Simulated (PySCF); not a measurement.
Al2(mu-F)2(OH)4 (Al2F2H4O4), SMILES [OH][Al]([OH])[F].[OH][Al]([OH])[F] (of the two monomers; the molecule is their bridged dimer), neutral, multiplicity 1.

Geometry optimised at PBE0-D3(BJ)/def2-SVP. The isomer is the one that the SMILES or the coordinates give; other isomers of the formula were not compared. Other conformers were not sampled.

All values below come from PySCF 2.14.0 with PBE0-D3(BJ)/def2-SVP.

Frequencies are harmonic and unscaled.

Problem. Give all harmonic wavenumbers and intensities. (The exact figures need the calculation; the answer reports its results.)

Solution. 
```csv
mode,ν (cm⁻¹),IR (km/mol),moving atoms (share of kinetic energy)
1,39,2.3,"O 70 %, F 20 %, H 10 %"
2,83,45.9,"O 85 %, H 15 %"
3,113,0.0,"H 50 %, F 37 %, O 14 %"
4,166,0.0,"O 81 %, H 15 %"
5,185,0.0,"O 59 %, Al 32 %, H 9 %"
6,202,34.8,"H 43 %, O 28 %, F 18 %, Al 12 %"
7,214,296.5,"H 81 %, O 15 %"
8,218,68.9,"O 54 %, H 21 %, Al 15 %, F 10 %"
9,219,0.0,H 88 %
10,226,151.9,"H 59 %, O 30 %, F 8 %"
11,246,0.0,"H 44 %, F 38 %, O 17 %"
12,267,0.0,"Al 55 %, O 31 %, F 11 %"
13,316,64.2,"F 55 %, O 21 %, Al 14 %, H 10 %"
14,371,0.0,"Al 44 %, O 24 %, H 17 %, F 16 %"
15,467,0.0,"F 79 %, Al 19 %"
16,517,236.2,"H 63 %, O 26 %, F 11 %"
17,536,0.0,"H 70 %, O 16 %, F 12 %"
18,559,303.6,"H 60 %, F 24 %, O 10 %"
19,567,0.0,"H 69 %, O 19 %, F 12 %"
20,583,252.9,"Al 51 %, F 47 %"
21,589,399.4,"F 30 %, O 30 %, H 26 %, Al 14 %"
22,593,0.0,"F 57 %, O 22 %, H 11 %, Al 10 %"
23,816,284.6,"O 55 %, Al 32 %, H 11 %"
24,860,0.0,"O 49 %, Al 42 %"
25,978,0.0,"Al 50 %, O 44 %"
26,993,304.8,"Al 52 %, O 42 %"
27,4008,268.4,H 94 %
28,4009,0.0,H 94 %
29,4012,201.0,H 94 %
30,4012,0.0,H 94 %
```
